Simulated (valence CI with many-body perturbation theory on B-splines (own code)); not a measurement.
## Which ion has this spectrum?

A relativistic CI+MBPT calculation for an atom or ion with 41 electrons gives these levels (cm⁻¹):

```csv
J,Parity,E,g
5/2,even,0,1.22
5/2,even,932779,1.31
7/2,even,991129,1.17
3/2,even,1001674,1.10
11/2,even,1002287,1.09
9/2,even,1030754,1.12
5/2,even,1052400,1.12
7/2,even,1072345,1.05
1/2,even,1080077,1.68
3/2,even,1175729,0.81
5/2,even,1916128,1.35
7/2,even,1965946,1.21
11/2,even,1971546,1.09
9/2,even,1980033,1.14
```

The energies are calculated, and their last digits are not significant.

(1) Which is it?
A. Db64+
B. Ds69+
C. Mt68+
D. Bh66+

Answers

(1) D. Bh66+, ground level (4d3/2^4 4d5/2) J=5/2.

Timing: the run behind this took 3.4 min of wall time on one thread of Intel Xeon at 2.3 GHz. The host was shared with other jobs.
